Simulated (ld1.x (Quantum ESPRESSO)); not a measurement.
erbium: PAW pseudisation with PBE, scalar-relativistic reference atom.

Input for ld1.x (Quantum ESPRESSO) 7.5:

```
&input
   title='Er', zed=68., rel=1, dft='PBE', iswitch=3,
   config='[Xe] 4f11 5d1 6s2 6p0',
   nld=4, rlderiv=3.60, eminld=-6.0, emaxld=5.0, deld=0.02
 /
 &inputp
   pseudotype=3, lpaw=.true., tm=.true., lloc=-2, rcloc=1.15,
   nlcc=.false.,
   which_augfun='BESSEL', rmatch_augfun=0.55,
   file_pseudopw='Er.UPF', file_wfcaegen='ae.wfc', file_wfcncgen='nc.wfc', file_beta='beta', file_chi='chi', file_wfcusgen='us.wfc'
 /
8
5S  1  0   2.00   0.00  0.55  0.70  0.0
6S  2  0   2.00   0.00  0.55  0.70  0.0
5P  2  1   6.00   0.00  2.00  2.35  0.0
6P  3  1   0.00   0.00  2.00  2.35  0.0
5D  3  2   1.00   0.00  2.65  3.30  0.0
5D  3  2   0.00   4.25  2.65  3.30  0.0
4F  4  3  11.00   0.00  0.85  1.05  0.0
4F  4  3   0.00   2.50  0.85  1.05  0.0
 &test
   configts(1)='4f11 5s2 5p6 5d1 6s2 6p0'
 /
```

Command:

```bash
ld1.x < Er.in > Er.out
```

Output (shortened: banner, matrices, multipoles, cross overlaps and the repeated all-electron block are left out):

```
[... start of the log left out ...]

       Warning: n=1, l=0 expected 0 nodes, found 1
       Setting wfc to zero for this iteration
       (This warning will only be printed once per wavefunction)

       Zero norm: self consistency problem; state:  2 (l=  0, j=0.0)

       Warning: n=2, l=0 expected 1 nodes, found 2
       Setting wfc to zero for this iteration
       (This warning will only be printed once per wavefunction)

       Zero norm: self consistency problem; state:  5 (l=  0, j=0.0)

       Warning: n=4, l=3 expected 0 nodes, found 1
       Setting wfc to zero for this iteration
       (This warning will only be printed once per wavefunction)

       Zero norm: self consistency problem; state:  1 (l=  3, j=0.0)
       Zero norm: self consistency problem; state:  2 (l=  0, j=0.0)

       Warning: n=2, l=1 expected 0 nodes, found 1
       Setting wfc to zero for this iteration
       (This warning will only be printed once per wavefunction)

     [... 2 repeated lines left out ...]
       (This warning will only be printed once per wavefunction)

       Zero norm: self consistency problem; state:  4 (l=  2, j=0.0)
       Zero norm: self consistency problem; state:  5 (l=  0, j=0.0)

 %%%%%%%%%%%%%%%%%%%%%%%%%%%%%%%%%%%%%%%%%%%%%%%%%%%%%%%%%%%%%%%%%%%%%%%%%%%%%%
     Error in routine new_paw_hamiltonian (1):
     negative rho
 %%%%%%%%%%%%%%%%%%%%%%%%%%%%%%%%%%%%%%%%%%%%%%%%%%%%%%%%%%%%%%%%%%%%%%%%%%%%%%

     stopping ...
```

The run stopped because the pseudo-density turned negative during the self-consistent test, most likely because a state had been found with a wrong node count and its wave set to zero before.

The run took about 0.96 s on one core of a shared server CPU.
